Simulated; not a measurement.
Several settings on one geometry of the cluster B3C2 (the lowest doublet isomer of a short search) (that of the charge 0 doublet, PBE0-D4/def2-SVP). The program on 4 threads of Arm Neoverse V2 on a shared host; times are rough.

```tsv
atom	x (Å)	y (Å)	z (Å)
B1	-0.203	-1.614	-0.037
B2	0.709	0.840	0.024
B3	-0.721	-0.049	-0.005
C4	0.821	-0.627	-0.009
C5	-0.606	1.450	0.028
```

Totals from different functionals, basis sets or treatments of relativity can't be compared as stabilities.

Correlated methods freeze 5 core orbitals.

The spins typed aren't always the lowest for that charge.

Q: Give the basis size and estimate the energy, ⟨S²⟩, dipole and time of these runs.

```tsv
run	method	charge	state	further keys
1	UKS revPBE/def2-mTZVPP	0	doublet	final_grid: {core_spheres: 8, valence_spheres: 7, degree: 23}; nuclear_model: gaussian; forces asked
2	UKS PBE0-DH/6-31G	0	quartet	scf: {lower_state_search: light}; forces asked
3	UKS PBE-QIDH/def2-mTZVP	0	quartet	fitting: {mean_field: def2-universal-jkfit}; scf: {omitted_lower_state_checks: [starts]}; forces asked
```

A: 
| run | functions | energy (Eh) | ⟨S²⟩ | dipole (D) | wall time |
| --- | --- | --- | --- | --- | --- |
| 1 | 95 | -150.4807 | 1.00 | 1.40 | 2.1 s |
| 2 | 45 | -150.1445 | 3.79 | 0.51 | 1.6 s |
| 3 | 95 | -150.2164 | 3.81 | 0.52 | 2.7 s |

At UKS revPBE/def2-mTZVPP the charge 0 doublet is spin-contaminated (final ⟨S²⟩ up to 1.00, 0.75 for a pure state).
